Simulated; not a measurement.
Mn3.5+, 21.5 electrons, occupied as [Ar] 3d(up 2, down 1.5) (fractional occupations, a model configuration).

Calculated with a radial shooting solver on a logarithmic mesh with Libxc functionals: scalar-relativistic Kohn-Sham, r2SCAN, spin-polarised, spherical densities, finite nucleus; meta-GGA in the generalised Kohn-Sham scheme; Fermi nuclear charge, rms radius 3.7057 fm.

Energy parts (hartree):
total: -1155.57304
kinetic: 1168.47223
electron-nucleus: -2721.48393
Hartree: 448.27638
exchange-correlation: -50.83773

Orbitals (lengths in bohr, moments of r in powers of bohr; r(90%) holds 90 % of the orbital's charge):
orbital	occ.	eigenvalue (hartree)	<1/r>	<r>	<r^2>	r(90%)
1s down	1	-238.8927	24.92	0.06091	0.004992	0.109
1s up	1	-238.8925	24.92	0.06091	0.004992	0.109
2s up	1	-29.44130	5.322	0.2788	0.09184	0.432
2s down	1	-29.42860	5.324	0.2787	0.09177	0.432
2p up	3	-25.15644	5.204	0.2470	0.07500	0.405
2p down	3	-25.14676	5.205	0.2469	0.07494	0.404
3s up	1	-4.96988	1.682	0.8385	0.8079	1.25
3s down	1	-4.94098	1.680	0.8392	0.8093	1.25
3p up	3	-3.75676	1.554	0.8800	0.9053	1.34
3p down	3	-3.72797	1.552	0.8810	0.9076	1.35
3d up	2	-1.86584	1.276	0.9992	1.234	1.65
3d down	1.5	-1.83713	1.272	1.003	1.246	1.66

The highest occupied level is 3d down at -49.991 eV. Summed over all electrons, <r^2> = 12.04 bohr^2, which gives a Langevin (diamagnetic) susceptibility term of -9.53 x 10^-6 cm^3/mol. The density falls to 0.001 e/bohr^3 at r = 2.63 bohr. The spin density at the nucleus is -0.1183 e/bohr^3 (1s 0.0036, 2s -0.3561, 3s 0.2343). Spin moment in Bohr magnetons: 0.5.

Timing: the run behind this took 0.12 s (wall time) on one thread (processor not recorded).
